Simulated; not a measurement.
C28H12MnN5⁺, that is MnN tetraethynylporphyrin with one electron fewer. Total charge 1; doublet. Geometry r2SCAN-D4/def2-SVP, that of the neutral singlet; atoms count from 1.

```xyz
46

C    -1.797   -4.516    3.662
C    -1.441   -3.609    2.930
C    -1.023   -2.550    2.075
C     0.185   -1.895    2.366
C     1.002   -2.227    3.500
C     2.077   -1.389    3.460
C     1.901   -0.557    2.302
N     0.735   -0.864    1.641
C     2.815    0.444    1.933
C     3.985    0.618    2.725
C     4.986    0.765    3.404
C     2.624    1.288    0.827
C     3.538    2.341    0.478
C     3.028    2.942   -0.635
C     1.810    2.247   -0.951
N     1.562    1.242   -0.046
C     0.994    2.589   -2.042
C     1.410    3.652   -2.893
C     1.767    4.562   -3.620
C    -0.218    1.939   -2.328
C    -1.071    2.319   -3.421
C    -2.145    1.480   -3.381
C    -1.933    0.599   -2.266
N    -0.756    0.892   -1.618
C    -2.842   -0.408   -1.902
C    -4.014   -0.582   -2.692
C    -5.017   -0.731   -3.368
C    -2.658   -1.243   -0.788
C    -3.610   -2.245   -0.394
C    -3.100   -2.845    0.720
C    -1.844   -2.201    0.990
N    -1.583   -1.214    0.069
H    -2.109   -5.316    4.307
H     0.763   -3.001    4.226
H     2.919   -1.320    4.146
H     5.870    0.893    4.002
H     4.444    2.579    1.030
H     3.422    3.783   -1.201
H     2.082    5.364   -4.263
H    -0.861    3.131   -4.114
H    -3.014    1.449   -4.035
H    -5.900   -0.864   -3.964
H    -4.545   -2.444   -0.912
H    -3.525   -3.647    1.320
Mn    0.181   -0.242   -0.214
N     0.905   -1.210   -1.067
```

Single mean-field runs in def2-SVP are fitted with def2-universal-jkfit.

**Question.** Estimate the Mulliken populations of the heavy atoms from the PBE0/def2-SVP orbitals of the program.

**Answer.** 
```
atom  charge (e)  spin (α − β)  d electrons
  C1       -0.35          0.17            –
  C2        0.29         -0.10            –
  C3        0.04          0.25            –
  C4        0.13         -0.08            –
  C5        0.02          0.00            –
  C6        0.02          0.00            –
  C7        0.13         -0.08            –
  N8       -0.37          0.09            –
  C9        0.04          0.25            –
 C10        0.29         -0.10            –
 C11       -0.35          0.18            –
 C12        0.13         -0.08            –
 C13        0.02          0.00            –
 C14        0.02          0.00            –
 C15        0.13         -0.08            –
 N16       -0.37          0.09            –
 C17        0.04          0.25            –
 C18        0.29         -0.10            –
 C19       -0.35          0.18            –
 C20        0.13         -0.08            –
 C21        0.02          0.00            –
 C22        0.02          0.00            –
 C23        0.13         -0.08            –
 N24       -0.37          0.09            –
 C25        0.04          0.25            –
 C26        0.29         -0.10            –
 C27       -0.35          0.18            –
 C28        0.13         -0.08            –
 C29        0.02          0.00            –
 C30        0.02          0.00            –
 C31        0.13         -0.08            –
 N32       -0.37          0.09            –
Mn45        0.73         -0.04         5.39
 N46       -0.12          0.05            –
```
Mulliken values depend strongly on the basis.

**Question.** Where does the spin sit?

**Answer.** Summed by element: C 0.67, N 0.40, H -0.03, Mn -0.04, of 1 unpaired in all. Largest on single atoms: C17 0.25, C25 0.25, C9 0.25.

**Question.** And the Mayer bond orders between heavy atoms (over 0.3, the first 40 of 41)?

**Answer.** N8–Mn45 0.56 (2.03 Å); N16–Mn45 0.55 (2.03 Å); N24–Mn45 0.56 (2.03 Å); N32–Mn45 0.56 (2.03 Å); Mn45–N46 2.92 (1.48 Å); C1–C2 2.39 (1.22 Å); C2–C3 1.04 (1.42 Å); C3–C4 1.25 (1.40 Å); C3–C31 1.25 (1.40 Å); C4–C5 1.20 (1.44 Å); C4–N8 1.24 (1.38 Å); C5–C6 1.51 (1.36 Å); C6–C7 1.20 (1.44 Å); C7–N8 1.24 (1.38 Å); C7–C9 1.25 (1.40 Å); C9–C10 1.04 (1.42 Å); C9–C12 1.25 (1.40 Å); C10–C11 2.39 (1.22 Å); C12–C13 1.20 (1.44 Å); C12–N16 1.24 (1.38 Å); C13–C14 1.51 (1.36 Å); C14–C15 1.20 (1.44 Å); C15–N16 1.24 (1.38 Å); C15–C17 1.25 (1.40 Å); C17–C18 1.04 (1.42 Å); C17–C20 1.25 (1.40 Å); C18–C19 2.39 (1.22 Å); C20–C21 1.20 (1.44 Å); C20–N24 1.24 (1.38 Å); C21–C22 1.51 (1.36 Å); C22–C23 1.20 (1.44 Å); C23–N24 1.24 (1.38 Å); C23–C25 1.25 (1.40 Å); C25–C26 1.04 (1.42 Å); C25–C28 1.25 (1.40 Å); C26–C27 2.39 (1.22 Å); C28–C29 1.20 (1.44 Å); C28–N32 1.24 (1.38 Å); C29–C30 1.51 (1.36 Å); C30–C31 1.20 (1.44 Å).
